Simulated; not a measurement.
Reactions of `C[CH](C)[In]([F])[CH](C)C`.

Computed with an electronic-structure code on PBE0-D4/def2-TZVP structures; ΔE is electronic, products minus reactants. CBS: MP2 limit from def2 TZ/QZ plus the TZ coupled-cluster correction, frozen cores. This one scheme is used for every species, atoms too. For atomizations the MP2-based limit and the directly extrapolated one differ by several kJ/mol either way, and by 10 to 25 for some Ge, Se and Sn compounds, so smaller differences from it don't rank the levels. No spin–orbit coupling; open shells (•) take unrestricted orbitals. Spin–orbit coupling would lower the free atoms: a little for C, F; strongly for In. Elements past krypton have def2 core potentials. Bonds to In are less sure, by a few kJ/mol each and by 10 to 20 or more in all where they break to atoms, as the def2 sets lack core-valence functions. One conformer a species, not always the lowest.

| reaction | CCSD(T)/CBS(def2) (eV) |
| --- | --- |
| `C[CH](C)[In]([F])[CH](C)C` + H₂O → `C[CH](C)[In]([OH])[CH](C)C` + H–F | ? |
| `C[CH](C)[In]([F])[CH](C)C` + `CNC` → `C[CH](C)[In]([CH](C)C)[N](C)C` + H–F | 0.69 |
| `C[CH](C)[In]([F])[CH](C)C` + H₂ → `C[CH](C)[InH][CH](C)C` + H–F | 0.84 |
| `C[CH](C)[In]([F])[CH](C)C` + `CCC` → `C[CH](C)[In]([CH](C)C)[CH](C)C` + H–F | 1.38 |
| `C[CH](C)[In]([F])[CH](C)C` → 6 C• + F• + 14 H• + In• | 86.62 |

Q: Fill in the missing values. (An estimate is asked.)

A: the program gave: `C[CH](C)[In]([F])[CH](C)C` + H₂O → `C[CH](C)[In]([OH])[CH](C)C` + H–F: +0.46 eV.

Largest T1 diagnostic: 0.015, for In•.

Wall-clock times of runs on species here (2 to 31 atoms): PBE0-D4/def2-TZVP vibrational analysis (5 runs), 0.15 s to 1.7 min each on 2 threads; PBE0-D4/def2-TZVP relaxation (10 runs), 0.15 s to 2 min each on 2 to 11 threads, plus one NVIDIA H100 GPU for 5 of the runs. The processor was AMD EPYC 7R13 (where recorded). Some hosts and some GPUs were shared, so the times are rough. The program was a development build.
